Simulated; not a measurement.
A set of 12 reactions (ligand exchange), with CCSD(T)/CBS values in kJ/mol:

| reaction | ΔE |
| --- | --- |
| `C=C(Br)N[SiH3]` + `O[Si]Br` → `[SiH3]O[Si]Br` + `C=C(N)Br` | -47.4 |
| `Cl[SiH2]S[SiH](Cl)Cl` + `N[SiH3]` → `[SiH3]N[SiH](Cl)Cl` + `S[SiH2]Cl` | -14.8 |
| `[SiH3]C1[SiH2][Te]1` + `C=C=C(O)Cl` → `C=C=C(Cl)O[SiH3]` + `C1[SiH2][Te]1` | -64.1 |
| `C[SiH](F)BS` + NH₃ → `NBS` + `C[SiH2]F` | -126.5 |
| `[CH3][Sb]([CH3])[SiH3]` + `[OH][AlH][CH2]F` → `F[CH2][AlH][O][SiH3]` + `[CH3][SbH][CH3]` | -71.5 |
| `[SiH3]/C=[CH]\[GaH2]` + `OBCl` → `[SiH3]OBCl` + `C=[CH][GaH2]` | -87.0 |
| `[F][GaH][O][SiH3]` + `C[SeH]` → `C[Se][GaH][F]` + `O[SiH3]` | -29.5 |
| `[SiH3][BH][GaH2]` + `N=C([SiH3])S` → `N=C([SiH3])S[SiH3]` + `[BH2][GaH2]` | -54.0 |
| `C[N](C)[Ti]1234([CH3])([CH3])[C@@H]5[C@H]1[C@H]2[C@@]3(C)[C@@H]54` + NH₃ → `C[N](C)[Ti]1234([CH3])([NH2])[C@@H]5[C@H]1[C@H]2[C@@]3(C)[C@@H]54` + CH₄ | -112.3 |
| `O[SiH]([SiH3])Cl` + `[SH][GeH2][Cl]` → `O[SiH](Cl)[S][GeH2][Cl]` + SiH₄ | -81.1 |
| `[F][Ti]([F])([F])[SeH]` + NH₃ → `[NH2][Ti]([F])([F])[F]` + H₂Se | 23.2 |
| `C=C(S)[SiH2][SiH3]` + NH₃ → `N[SiH2][SiH3]` + `C=CS` | -31.2 |

Calculated with an electronic-structure code (gas phase, PBE0-D4/def2-TZVP geometries, no zero-point term in ΔE). CCSD(T)/CBS adds triple-zeta CCSD(T) − MP2 to the extrapolated MP2 energy (def2 sets, frozen cores). This one scheme is used for every species. Functionals use def2-TZVPP. B3LYP here is the variant with VWN-RPA as its local correlation; programs differ in this. def2 core potentials past Kr. For Br, Ga, Ge, Sb, Se, Te, Ti outer-core shells are correlated without core-valence functions, which leaves a few kJ/mol of doubt a bond. Scalar relativity is left out up to krypton. Each species was taken in one conformer, which may not be the lowest.

Q: Give the mean, mean absolute and largest difference (level minus CCSD(T)/CBS, kJ/mol) for: PBE-D4, PBE0-D4, B3LYP-D4, PBE, PBE0, B3LYP, MP2/def2-TZVPP, SCS-MP2/def2-TZVPP, CCSD/def2-TZVPP, HF/def2-QZVPP, MP2/def2-QZVPP, SCS-MP2/def2-QZVPP, HF/CBS(def2), MP2/CBS(def2). (Best estimate.)

A: Computed: 
| level | mean | mean absolute | largest |
| --- | --- | --- | --- |
| PBE-D4 | 7.6 | 9.5 | 19.4 |
| PBE0-D4 | 4.5 | 5.8 | 12.7 |
| B3LYP-D4 | -1.5 | 2.6 | -5.9 |
| PBE | 6.3 | 8.5 | 19.5 |
| PBE0 | 3.3 | 5.7 | 14.9 |
| B3LYP | -3.6 | 7.8 | 16.1 |
| MP2/def2-TZVPP | -1.3 | 4.0 | -10.2 |
| SCS-MP2/def2-TZVPP | -3.6 | 5.4 | -11.9 |
| CCSD/def2-TZVPP | -2.3 | 5.7 | -10.7 |
| HF/def2-QZVPP | -13.8 | 18.6 | -38.1 |
| MP2/def2-QZVPP | -1.2 | 3.9 | -11.3 |
| SCS-MP2/def2-QZVPP | -3.5 | 5.2 | -9.6 |
| HF/CBS(def2) | -13.9 | 18.8 | -38.4 |
| MP2/CBS(def2) | -0.9 | 4.6 | -12.4 |

The largest T1 diagnostic in the set is 0.024, for `[NH2][Ti]([F])([F])[F]` (customary mark 0.02).

CCSD(T)/CBS is a level of theory with its own doubt, and the functionals carry their triple-zeta basis error, so these figures describe this set and don't rank the functionals.

Wall-clock times of runs on species here (3 to 31 atoms): PBE-D4/def2-TZVPP single point (45 runs), 0.3 to 8.5 s each on 2 to 11 threads, plus one NVIDIA H100 GPU for 4 of the runs; B3LYP-D4/def2-TZVPP single point (45 runs), 0.4 to 11 s each on 2 to 11 threads, plus one NVIDIA H100 GPU for 4 of the runs; PBE0-D4/def2-TZVP relaxation (45 runs), 0.85 s to 2.2 min each on 2 to 11 threads, plus one NVIDIA H100 GPU for 5 of the runs; PBE0-D4/def2-TZVP vibrational analysis (35 runs), 1.7 s to 6.4 min each on 2 to 4 threads, plus one NVIDIA H100 GPU for one of the runs. They ran on various AMD EPYC, Arm Neoverse and Intel Xeon processors (where recorded). Some hosts and some GPUs were shared, so the times are rough. The program was a development build.
